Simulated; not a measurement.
The numbers below are computed, except where a source is named.
Am4+, configuration [Rn] 5f5 (the NIST ground configuration).

Level of theory: scalar-relativistic Kohn-Sham, PBE, spin-polarised, spherical densities, finite nucleus; open shells are filled with parallel spins first (spin-orbit coupling, left out, can overturn this in heavy ions); Fermi nuclear charge, rms radius 5.9048 fm (a radial shooting solver on a logarithmic mesh with Libxc functionals).

Energy parts (hartree):
total: -30363.3690
kinetic: 36153.9679
electron-nucleus: -77123.9684
Hartree: 11105.4237
exchange-correlation: -498.7922

Orbitals (lengths in bohr, moments of r in powers of bohr; r(90%) holds 90 % of the orbital's charge):
| orbital | occ. | eigenvalue (hartree) | r(90%) |
|---|---|---|---|
| 1s up | 1 | -4609.992 | 0.0242 |
| 1s down | 1 | -4609.992 | 0.0242 |
| 2s up | 1 | -874.0896 | 0.0854 |
| 2s down | 1 | -874.0890 | 0.0854 |
| 2p up | 3 | -718.6128 | 0.0840 |
| 2p down | 3 | -718.6123 | 0.0840 |
| 3s up | 1 | -224.2227 | 0.207 |
| 3s down | 1 | -224.2004 | 0.207 |
| 3p up | 3 | -181.3736 | 0.218 |
| 3p down | 3 | -181.3502 | 0.218 |
| 3d up | 5 | -145.8873 | 0.206 |
| 3d down | 5 | -145.8691 | 0.206 |
| 4s up | 1 | -59.40538 | 0.435 |
| 4s down | 1 | -59.39113 | 0.435 |
| 4p up | 3 | -45.41622 | 0.474 |
| 4p down | 3 | -45.40447 | 0.474 |
| 4d up | 5 | -31.93055 | 0.503 |
| 4d down | 5 | -31.91751 | 0.503 |
| 4f up | 7 | -17.87535 | 0.515 |
| 4f down | 7 | -17.85414 | 0.515 |
| 5s up | 1 | -14.64172 | 0.883 |
| 5s down | 1 | -14.57002 | 0.881 |
| 5p up | 3 | -10.24922 | 1.00 |
| 5p down | 3 | -10.15512 | 1.00 |
| 5d up | 5 | -5.77220 | 1.19 |
| 5d down | 5 | -5.65784 | 1.19 |
| 5f up | 5 | -1.68947 | 1.84 |
| 5f down | 0 | -1.57338 | 1.88 |
| 6s up | 1 | -3.43087 | 1.90 |
| 6s down | 1 | -3.32293 | 1.92 |
| 6p up | 3 | -2.31493 | 2.31 |
| 6p down | 3 | -2.23467 | 2.34 |

The highest occupied level is 5f up at -45.973 eV. Summed over all electrons, <r^2> = 46.51 bohr^2, which gives a Langevin (diamagnetic) susceptibility term of -36.8 x 10^-6 cm^3/mol. Spin moment in Bohr magnetons: 5. The density falls to 0.001 e/bohr^3 at r = 3.32 bohr. For comparison, the ionisation energy in NIST's Atomic Spectra Database is 50 eV (theoretical). In exact Kohn-Sham theory the highest level is minus the ionisation energy, but local and semilocal functionals leave it too shallow, through self-interaction and a potential that decays too fast; potentials with the right tail come closer. The spin density at the nucleus is -14.84 e/bohr^3 (1s 0.06, 2s -2.08, 3s -16.36, 4s 15.78, 5s -64.61, 6s 52.37). The electron density at the nucleus is 8.752e+06 e/bohr^3 (large components only).

The run behind this needed 0.31 s of wall time on one thread of Arm Neoverse V2. The host was shared, so the time is rough.
